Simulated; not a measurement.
```yaml
crystal:
  periodic: [false, false, false]
  atoms:
    - {symbol: C, position_ang: [-5.623608, -0.101094, 1.224684]}
    - {symbol: C, position_ang: [-4.141633, -0.194734, 1.579525]}
    - {symbol: C, position_ang: [-3.251629, 0.189730, 0.369130]}
    - {symbol: C, position_ang: [-1.759667, 0.087442, 0.712234]}
    - {symbol: C, position_ang: [-0.883020, 0.425514, -0.508828]}
    - {symbol: C, position_ang: [0.619102, 0.334108, -0.184666]}
    - {symbol: C, position_ang: [1.474085, 0.659975, -1.414641]}
    - {symbol: C, position_ang: [2.984154, 0.782917, -1.130152]}
    - {symbol: C, position_ang: [3.651095, -0.547130, -0.762187]}
    - {symbol: C, position_ang: [5.169219, -0.359464, -0.573009]}
    - {symbol: S, position_ang: [6.103089, -1.899726, -0.374689]}
    - {symbol: Au, position_ang: [5.274741, -2.897675, 1.469995]}
    - {symbol: H, position_ang: [-6.236244, -0.382525, 2.111202]}
    - {symbol: H, position_ang: [-5.918977, 0.926076, 0.929498]}
    - {symbol: H, position_ang: [-5.901389, -0.789582, 0.400770]}
    - {symbol: H, position_ang: [-3.898450, 0.476126, 2.431107]}
    - {symbol: H, position_ang: [-3.882943, -1.225014, 1.905297]}
    - {symbol: H, position_ang: [-3.492970, -0.474227, -0.489056]}
    - {symbol: H, position_ang: [-3.500567, 1.223455, 0.045565]}
    - {symbol: H, position_ang: [-1.518911, 0.774055, 1.552438]}
    - {symbol: H, position_ang: [-1.518869, -0.938809, 1.066336]}
    - {symbol: H, position_ang: [-1.126845, 1.448717, -0.868090]}
    - {symbol: H, position_ang: [-1.124302, -0.262958, -1.347636]}
    - {symbol: H, position_ang: [0.846457, -0.685573, 0.195971]}
    - {symbol: H, position_ang: [0.863841, 1.039023, 0.640372]}
    - {symbol: H, position_ang: [1.143840, 1.627483, -1.851712]}
    - {symbol: H, position_ang: [1.297348, -0.101025, -2.206028]}
    - {symbol: H, position_ang: [3.160923, 1.523921, -0.319314]}
    - {symbol: H, position_ang: [3.469443, 1.201651, -2.038755]}
    - {symbol: H, position_ang: [3.228507, -0.960531, 0.179864]}
    - {symbol: H, position_ang: [3.464638, -1.299935, -1.557175]}
    - {symbol: H, position_ang: [5.638420, 0.092452, -1.476061]}
    - {symbol: H, position_ang: [5.391144, 0.307345, 0.287992]}
basis:
  gaussian: {orbitals: def2-TZVP, initial_orbitals: start.molden}
total_charge: 1
magnetization: {spin_polarized: true, initial_magnetization: 1}
hamiltonian: {xc: pbe0, dispersion: d4}
scf: {omitted_lower_state_checks: [starts]}
output: {orbitals: {seedname: orbitals}}
```

The file start.molden holds the orbitals of an earlier run on this structure, at another level or in another basis.

```sh
$ dft run in.yaml --threads 4 --pin off --events-out ev --progress --plain --max-ram 6963MiB
```

(1) Does this run fit into the memory that it is given?

Results:

(1) No. It has 513 basis functions, and the program plans for 8 GiB where 7 GiB are given.

Time and hardware: the PBE0-D4/def2-TZVP single point behind this (33 atoms in its input) lasted 10 s of wall time on 4 threads of Arm Neoverse V2. The host was shared, and the program was a development build.
